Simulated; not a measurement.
The numbers below are computed, except where a source is named.
U3+, 89 electrons, occupied as [Rn] 5f3.

Level of theory: Dirac Kohn-Sham, PBE, spin-unpolarised, spherical densities, finite nucleus; open shells are shared between the two j in proportion to 2j + 1; Fermi nuclear charge, rms radius 5.8571 fm (a radial shooting solver on a logarithmic mesh with Libxc functionals).

Energy parts (Ry):
part                        energy
total                  -56127.0043
kinetic                 68628.7544
electron-nucleus      -144594.2523
Hartree                 20794.0743
exchange-correlation     -955.5808

Orbitals (lengths in bohr, moments of r in powers of bohr; <r^-3> diverges for s and p1/2):
| orbital | occ. | eigenvalue (Ry) | <r^-3> | <r^4> | <r> | <r^2> |
|---|---|---|---|---|---|---|
| 1s1/2 | 2 | -8501.459 | - | 1.964e-07 | 0.01366 | 0.0002621 |
| 2s1/2 | 2 | -1589.241 | - | 0.00002664 | 0.05655 | 0.003861 |
| 2p1/2 | 2 | -1534.179 | - | 0.00001520 | 0.04577 | 0.002657 |
| 2p3/2 | 4 | -1252.923 | 35330 | 0.00002871 | 0.05599 | 0.003822 |
| 3s1/2 | 2 | -402.4163 | - | 0.0009472 | 0.1472 | 0.02497 |
| 3p1/2 | 2 | -377.0043 | - | 0.0008020 | 0.1382 | 0.02241 |
| 3p3/2 | 4 | -312.2058 | 8763 | 0.001275 | 0.1566 | 0.02853 |
| 3d3/2 | 4 | -271.3387 | 1559 | 0.0008071 | 0.1351 | 0.02141 |
| 3d5/2 | 6 | -258.1865 | 1200 | 0.0009216 | 0.1405 | 0.02304 |
| 4s1/2 | 2 | -103.7556 | - | 0.01924 | 0.3201 | 0.1158 |
| 4p1/2 | 2 | -92.23243 | - | 0.01957 | 0.3183 | 0.1155 |
| 4p3/2 | 4 | -75.34105 | 2310 | 0.02983 | 0.3548 | 0.1430 |
| 4d3/2 | 4 | -56.82175 | 385.5 | 0.03136 | 0.3516 | 0.1425 |
| 4d5/2 | 6 | -53.71374 | 288.7 | 0.03524 | 0.3626 | 0.1513 |
| 4f5/2 | 6 | -29.38214 | 71.16 | 0.03776 | 0.3520 | 0.1452 |
| 4f7/2 | 8 | -28.57257 | 66.60 | 0.03997 | 0.3575 | 0.1496 |
| 5s1/2 | 2 | -24.31648 | - | 0.3495 | 0.6682 | 0.4992 |
| 5p1/2 | 2 | -19.83492 | - | 0.4203 | 0.6950 | 0.5425 |
| 5p3/2 | 4 | -15.84394 | 543.7 | 0.6468 | 0.7740 | 0.6725 |
| 5d3/2 | 4 | -9.25080 | 74.75 | 1.109 | 0.8682 | 0.8562 |
| 5d5/2 | 6 | -8.65881 | 55.20 | 1.263 | 0.8963 | 0.9127 |
| 5f5/2 | 1.28571 | -1.91266 | 5.991 | 11.33 | 1.399 | 2.373 |
| 5f7/2 | 1.71429 | -1.84830 | 5.466 | 12.56 | 1.433 | 2.494 |
| 6s1/2 | 2 | -5.14801 | - | 8.255 | 1.469 | 2.408 |
| 6p1/2 | 2 | -3.84332 | - | 12.98 | 1.632 | 2.984 |
| 6p3/2 | 4 | -3.17105 | 88.95 | 21.18 | 1.846 | 3.812 |

The highest occupied level is 5f7/2 at -25.147 eV. The density falls to 0.001 e/bohr^3 at r = 3.62 bohr.

Cost: the calculation behind this took 0.21 s of wall time on one thread (processor not recorded).
